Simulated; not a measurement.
Reactions of C2H8OSn, SMILES `[CH3][SnH]([CH3])[OH]`.

Program: an electronic-structure code. Geometries: PBE0-D4/def2-TZVP. ΔE: electronic, gas phase. CCSD(T)/CBS adds triple-zeta CCSD(T) − MP2 to the extrapolated MP2 energy (def2 sets, frozen cores). This one scheme is used for every species, atoms too. Open shells (•) are unrestricted, without spin–orbit coupling. Spin–orbit coupling would lower the free atoms: a little for C, O; strongly for Sn. Elements past krypton have def2 core potentials. Bonds to Br, Sn are less sure, by a few kJ/mol each and by 10 to 20 or more in all where they break to atoms, as the def2 sets lack core-valence functions. Scalar relativity is left out up to krypton. Each species was taken in one conformer, which may not be the lowest.

Task: Order these by ΔE at CCSD(T)/CBS, lowest first. (Estimate.)
A. `[CH3][SnH]([CH3])[OH]` + `[NH2][Al]([Br])[Br]` → `[CH3][SnH]([OH])[Br]` + `[CH3][Al]([NH2])[Br]`
B. `[CH3][SnH]([CH3])[OH]` + `CO[SiH3]` → `C[O][SnH]([CH3])[OH]` + `C[SiH3]`
C. `[CH3][SnH]([CH3])[OH]` + H₂S → `[CH3][SnH]([OH])[SH]` + CH₄
D. `[CH3][SnH]([CH3])[OH]` → `[CH3][Sn][CH3]` + H₂O
E. `[CH3][SnH]([CH3])[OH]` + SiH₄ → `[CH3][SnH]([CH3])[SiH3]` + H₂O
F. `[CH3][SnH]([CH3])[OH]` + `C=NC(=C)F` → `C=[N][SnH]([CH3])[OH]` + `C=C(C)F`
G. `[CH3][SnH]([CH3])[OH]` + `C=N` → `C=[N][SnH]([CH3])[OH]` + CH₄
H. `[CH3][SnH]([CH3])[OH]` → 2 C• + 8 H• + O• + Sn•

Result: C (-21.6 kcal/mol), G (-5.1 kcal/mol), F (-2.6 kcal/mol), E (0.0 kcal/mol), A (+5.6 kcal/mol), B (+11.3 kcal/mol), D (+24.2 kcal/mol), H (+993.4 kcal/mol).

Largest T1 diagnostic: 0.014, for `C=[N][SnH]([CH3])[OH]`.

Wall times of runs on species here (3 to 14 atoms): PBE0-D4/def2-TZVP relaxation (18 runs), 0.6 s to 2.9 min each on 2 to 4 threads, plus one NVIDIA H100 GPU for 2 of the runs; PBE0-D4/def2-TZVP vibrational analysis (15 runs), 0.8 s to 3.2 min each on 2 to 4 threads. They ran on various AMD EPYC, Arm Neoverse and Intel Xeon processors (where recorded). Some hosts and some GPUs were shared, and the program was a development build.
